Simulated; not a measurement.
PBE exchange is replaced step by step with exact exchange (0 % is PBE, 25 % PBE0; no dispersion term), basis def2-SVP. System: CoH(CO)4 (C4HCoO4). Total charge 0; singlet. Geometry: r2SCAN-D4/def2-SVP, each spin state at its own.

Geometry of the singlet:

Cartesian coordinates in Å:
```
Co 0.0161 -0.0627 -0.0175
H 0.3703 -1.4403 -0.4031
C -0.4127 1.6072 0.4494
O -0.6876 2.6781 0.7487
C -1.4392 -0.5009 -0.9362
O -2.3533 -0.8420 -1.5402
C 1.4966 0.2559 -0.9451
O 2.4582 0.3984 -1.5549
C 0.2070 -0.7855 1.5934
O 0.3446 -1.3083 2.6055
```

| exact exchange (%) | HOMO (eV) | LUMO (eV) | gap (eV) | triplet − singlet (kJ/mol) |
| --- | --- | --- | --- | --- |
| 10 | -6.81 | -1.72 | 5.09 | 208.1 |
| 40 | -8.37 | -0.39 | 7.98 | 128.6 |

(1) Estimate the row for 15 %.

Answers

(1) 
```tsv
exact exchange (%)	HOMO (eV)	LUMO (eV)	gap (eV)	triplet − singlet (kJ/mol)
15	-7.06	-1.46	5.60	197.2
```

Run times: 6 timed runs behind this (inputs of 10 atoms) needed 2.5 to 6.5 s of wall time each (median 4 s), on 4 threads of Arm Neoverse V2. The hosts were shared with other jobs. The program was a development build.
